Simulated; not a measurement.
Rf I, 104 electrons, occupied as [Rn] 5f12 6d3.5 7s2 7p0.5 (fractional occupations, a model configuration).

Method: scalar-relativistic Kohn-Sham, SCAN, spin-polarised, spherical densities, finite nucleus; open shells are filled with parallel spins first (spin-orbit coupling, left out, can overturn this in heavy ions); meta-GGA in the generalised Kohn-Sham scheme; Fermi nuclear charge, rms radius 5.95 fm (estimated from 0.836 A^(1/3) + 0.57 fm); computed with a radial shooting solver on a logarithmic mesh with Libxc functionals.

Energy parts (eV):
total: -1046691.54
kinetic: 1309258.22
electron-nucleus: -2720278.36
Hartree: 380468.07
exchange-correlation: -16139.47

Orbitals (lengths in bohr, moments of r in powers of bohr; r(90%) holds 90 % of the orbital's charge):
| orbital | occ. | eigenvalue (eV) | r(90%) | <r> | <r^4> |
|---|---|---|---|---|---|
| 1s up | 1 | -157816.1 | 0.0211 | 0.01124 | 9.869e-08 |
| 1s down | 1 | -157816.1 | 0.0211 | 0.01124 | 9.869e-08 |
| 2s up | 1 | -31066.53 | 0.0741 | 0.04710 | 0.00001261 |
| 2s down | 1 | -31066.45 | 0.0741 | 0.04710 | 0.00001261 |
| 2p up | 3 | -24476.58 | 0.0751 | 0.04576 | 0.00001338 |
| 2p down | 3 | -24476.49 | 0.0751 | 0.04576 | 0.00001338 |
| 3s up | 1 | -8171.046 | 0.180 | 0.1221 | 0.0004439 |
| 3s down | 1 | -8170.719 | 0.180 | 0.1221 | 0.0004439 |
| 3p up | 3 | -6385.496 | 0.194 | 0.1294 | 0.0005948 |
| 3p down | 3 | -6385.100 | 0.194 | 0.1294 | 0.0005948 |
| 3d up | 5 | -5121.144 | 0.184 | 0.1188 | 0.0004711 |
| 3d down | 5 | -5120.745 | 0.184 | 0.1188 | 0.0004710 |
| 4s up | 1 | -2247.576 | 0.373 | 0.2614 | 0.008460 |
| 4s down | 1 | -2247.236 | 0.373 | 0.2614 | 0.008461 |
| 4p up | 3 | -1666.306 | 0.414 | 0.2872 | 0.01270 |
| 4p down | 3 | -1666.028 | 0.414 | 0.2872 | 0.01269 |
| 4d up | 5 | -1182.160 | 0.437 | 0.2968 | 0.01556 |
| 4d down | 5 | -1181.814 | 0.437 | 0.2968 | 0.01554 |
| 4f up | 7 | -706.9588 | 0.436 | 0.2851 | 0.01515 |
| 4f down | 7 | -706.4349 | 0.436 | 0.2851 | 0.01513 |
| 5s up | 1 | -544.9323 | 0.739 | 0.5259 | 0.1323 |
| 5s down | 1 | -543.1302 | 0.739 | 0.5254 | 0.1319 |
| 5p up | 3 | -356.7645 | 0.846 | 0.5980 | 0.2266 |
| 5p down | 3 | -354.6121 | 0.846 | 0.5976 | 0.2263 |
| 5d up | 5 | -186.4759 | 0.986 | 0.6825 | 0.4131 |
| 5d down | 5 | -184.3035 | 0.987 | 0.6825 | 0.4135 |
| 6s up | 1 | -86.5567 | 1.59 | 1.126 | 2.859 |
| 6s down | 1 | -84.9229 | 1.59 | 1.126 | 2.854 |
| 6p up | 3 | -41.1672 | 2.04 | 1.416 | 7.577 |
| 6p down | 3 | -39.3202 | 2.03 | 1.411 | 7.512 |
| 5f up | 7 | -30.0787 | 1.39 | 0.8990 | 1.722 |
| 5f down | 5 | -28.0183 | 1.39 | 0.8976 | 1.702 |
| 7s up | 1 | -8.3854 | 4.36 | 2.982 | 155.5 |
| 7s down | 1 | -6.4452 | 4.61 | 3.121 | 194.9 |
| 6d up | 3.5 | -6.0684 | 3.51 | 2.264 | 68.53 |
| 7p up | 0.5 | -2.0041 | 6.86 | 4.521 | 967.3 |

The highest occupied level is 7p up at -2.004 eV. Summed over all electrons, <r^2> = 93.60 bohr^2, which gives a Langevin (diamagnetic) susceptibility term of -74.1 x 10^-6 cm^3/mol. Spin moment in Bohr magnetons: 6. The density falls to 0.001 e/bohr^3 at r = 4.96 bohr. The spin density at the nucleus is -23.66 e/bohr^3 (1s -0.57, 2s -5.32, 3s -16.78, 4s 26.19, 5s -84.72, 6s -0.66, 7s 58.19).

Empty levels of this run are not shown, since the potential may be unsettled where no density lies.

Time and hardware: the run behind this needed 0.72 s (wall time) on one thread (processor not recorded).
